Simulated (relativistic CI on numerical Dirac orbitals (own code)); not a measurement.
## What each ingredient does to the levels of Lr LXII

Base calculation: Dirac-Coulomb-Breit CI, orbitals from a KLI potential per configuration, model QED, unscaled Slater integrals.

Configuration list (outside the closed core [Ar] 3d10): 4s2 4p6 4d6, 4s2 4p6 4d5 4f, 4s2 4p5 4d7, 4s2 4p5 4d6 4f, 4s 4p6 4d7, 4s 4p6 4d6 4f, 4s2 4p6 4d5 5s, 4s2 4p6 4d4 4f 5s, 4s2 4p6 4d5 5d, 4s2 4p6 4d5 6s, 4s 4p6 4d6 5s, 4p6 4d8, 4p5 4d9, 4p5 4d8 4f, 4s2 4p6 4d4 5s2, 4s2 4p6 4d3 4f 5s2, 4s2 4p5 4d4 4f 5s2, 4s 4p6 4d4 4f 5s2. Double excitations out of closed p, d and f shells are left out; levels of such configurations are missing from the list, as are those of other unlisted configurations, and high levels can miss mixing partners.

The lowest level and the first level of each name with at least 55 % of one term (blank where a level has no safe partner in the second run):

```csv
Level,Base (eV),Shift (eV)
4s2 4p6 4d6 3F_4,0.000,0.000
4s2 4p6 4d6 3P_0,19.635,-1.878
4s2 4p6 4d6 3G_5,102.039,-0.089
4s2 4p6 4d6 3H_6,102.076,-0.102
4s2 4p6 4d6 3P_1,117.874,-1.601
4s2 4p6 4d6 3F_3,118.719,-1.750
4s2 4p6 4d6 5D_2,196.787,+0.659
4s2 4p6 4d6 5D_0,198.705,+0.408
4s2 4p6 4d6 3H_5,203.389,-0.059
4s2 4p6 4d6 1I_6,205.563,-0.306
4s2 4p6 4d6 1S_0,246.432,-4.444
4s2 4p5 4d7 3P°_0,387.843,+1.580
```

At this charge energies of transitions that change n are usually good to better than 1 %, and those within a shell (Δn = 0) to a few per cent.

**Question.** One thing was changed in a second run, which moved the levels as shown. Which?
A. configuration mixing switched off
B. QED terms removed
C. Breit term removed
D. valence Slater integrals scaled by 0.9

**Answer.** D. Valence Slater integrals scaled by 0.9. Scaling acts on the splittings between terms and on the mixing, and leaves the fine structure of pure LS terms nearly alone; in jj coupling it moves the levels of one term differently.

LS names give the leading component of a level, which can be under half, so a name can repeat, a term be missing and a line seem to break the LS rules.

Time and hardware: two timed runs behind this took 17 s of wall time each, on one thread of Arm Neoverse N1. The hosts were shared, so the times are rough.
